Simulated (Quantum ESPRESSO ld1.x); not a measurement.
Results of a calculation; reference values are marked as such.
Question: U4+, configuration [Xe] 4f14 5d10 5f2 6s1 6p6 7p1 (not the ground configuration). Code: ld1.x of Quantum ESPRESSO 7.5. Model: scalar-relativistic Kohn-Sham, LDA (Slater exchange, Perdew-Zunger correlation), spin-polarised, spherical densities, point nucleus; open shells are filled with parallel spins first. Some entries of the table are withheld. Estimate them.

orbital  occ.  eigenvalue (eV)  <r> (bohr)
1s up       1      -116071.617     0.01364
1s down     1      -116071.516     0.01364
2s up       1       -21741.885     0.05730
2s down     1       -21741.820     0.05730
2p up       3       -18065.499     0.05341
2p down     3       -18065.435     0.05341
3s up       1        -5524.455      0.1479
3s down     1        -5524.197      0.1479
3p up       3        -4504.611      0.1522
3p down     3        -4504.347      0.1522
3d up       5        -3621.683      0.1384
3d down     5        -3621.463      0.1384
4s up       1        -1441.966      0.3203
4s down     1        -1441.731      0.3203
4p up       3        -1108.929      0.3452
4p down     3        -1108.699      0.3452
4d up       5         -774.673      0.3582
4d down     5         -774.423      0.3582
4f up       7         -420.169      0.3546
4f down     7         -419.855      0.3545
5s up       1         -357.305      0.6662
5s down     1         -356.413      0.6655
5p up       3         -253.986      0.7502
5p down     3         -252.847      0.7489
5d up       5         -145.495      0.8785
5d down     5         -144.020      0.8761
6s up       1          -91.545       1.421
6s down     0          -89.603       1.426
6p up       3          -64.377       1.688
6p down     3          -62.753       1.699
5f up       2          -47.290       1.279
5f down     0          -45.494       1.284
6d up       0          -37.269       2.248
6d down     0          -36.099       2.257
7s up       0          -33.978       2.950
7s down     0          -32.826       2.948
7p up       1          -26.386         (1)
7p down     0          -25.175         (2)

Answer: 
(1) 7p up <r> (bohr): 3.499
(2) 7p down <r> (bohr): 3.528

The calculation behind this needed 1.2 s of wall time on one thread (processor not recorded).
